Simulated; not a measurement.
Reactions of C$_{2}$H$_{8}$BNO$_{2}$ (`COB(N)OC`).

Program: an electronic-structure code. Geometries: PBE0-D4/def2-TZVP. ΔE: electronic, gas phase. CCSD(T)/CBS adds triple-zeta CCSD(T) − MP2 to the extrapolated MP2 energy (def2 sets, frozen cores). This one scheme is used for every species, atoms too. Functionals use def2-TZVPP. B3LYP here is the variant with VWN-RPA as its local correlation; programs differ in this. No spin–orbit coupling; open shells (•) take unrestricted orbitals. Spin–orbit coupling would lower the free atoms: a little for B, C, O. Elements past krypton have def2 core potentials. For Au, Ge, Sn outer-core shells are correlated without core-valence functions, so the limit isn't a true one: a few kJ/mol of doubt a bond, and 10 to 20 or more in all where bonds break to atoms. Scalar relativity is left out up to krypton. Each species was taken in one conformer, which may not be the lowest.

```csv
reaction,HF/CBS(def2) (kcal/mol),B2PLYP (kcal/mol),B3LYP-D4 (kcal/mol),PBE-D4 (kcal/mol),CCSD(T)/CBS(def2) (kcal/mol)
`COB(N)OC` + `C[O][Ge][F]` → `COB(OC)OC` + `[NH2][Ge][F]`,-3.7,-1.4,-1.2,-0.5,-2.1
`COB(N)OC` + `[OH][AlH][SiH3]` → `COB(O)OC` + `[NH2][AlH][SiH3]`,1.0,1.6,1.7,1.4,1.6
`COB(N)OC` + H₂S → `COB(N)S` + CH₃OH,18.7,15.1,15.0,12.0,14.6
`COB(N)OC` + CH₃OH → `COB(OC)OC` + NH₃,-9.6,-9.0,-9.0,-8.0,-9.2
`COB(N)OC` + `C1=CN1` → `CC1=CN1` + `COB(N)O`,-19.4,-21.0,-20.5,-21.9,-20.9
`COB(N)OC` + `[SH][Au]` → `COB(N)S` + `C[O][Au]`,57.8,49.8,48.8,44.8,51.3
`COB(N)OC` + `[OH][SnH2][F]` → `COB(N)F` + `C[O][SnH2][OH]`,4.4,4.8,5.3,5.6,4.6
`COB(N)OC` → `[CH2]` (triplet) + `COB(N)O`,57.8,89.0,90.2,92.4,90.5
`COB(N)OC` → B• + 2 C• + 8 H• + N• + 2 O•,986.7,1344.3,1358.4,1385.3,1353.6
`COB(N)OC` + `OCN[SiH2]S` → `COB(S)OC` + `N[SiH2]NCO`,8.3,8.0,8.9,9.4,8.3
```

Largest T1 diagnostic: 0.033, for `C[O][Au]`, so its coupled-cluster energy is less sure.

Wall-clock times of runs on species here (3 to 16 atoms): PBE0-D4/def2-TZVPP single point (23 runs), 0.25 to 11 s each on 2 to 8 threads, plus one NVIDIA H100 GPU for 2 of the runs; PBE0-D4/def2-TZVP vibrational analysis (18 runs), 1.9 s to 4.6 min each on 2 to 8 threads, plus one NVIDIA H100 GPU for one of the runs. They ran on various AMD EPYC, Arm Neoverse and Intel Xeon processors (where recorded). Some hosts and some GPUs were shared with other jobs. The program was a development build.
